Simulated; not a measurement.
Species: Pa V. Configuration: [Rn] 5f1. All-electron calculation, Dirac Kohn-Sham, LDA (Slater exchange, Perdew-Wang correlation), spin-unpolarised, spherical densities, finite nucleus; open shells are shared between the two j in proportion to 2j + 1; Fermi nuclear charge, rms radius 5.6995 fm. Program: a radial shooting solver on a logarithmic mesh with Libxc functionals.

X-ray form factor f0, the Fourier transform of the density (f0(0) = 87):

sin(theta)/lambda (1/angstrom)  f0 (electrons)
0.05                                    86.141
0.1                                     83.732
0.15                                    80.207
0.2                                     76.098
0.25                                    71.871
0.3                                     67.829
0.4                                     60.731
0.5                                     54.827
0.6                                     49.739
0.8                                     41.349
1                                       34.923
1.25                                    28.752
1.5                                     23.903
2                                       17.450

Run time: the run behind this took 0.18 s on one thread of Arm Neoverse V2. The host was shared with other jobs.
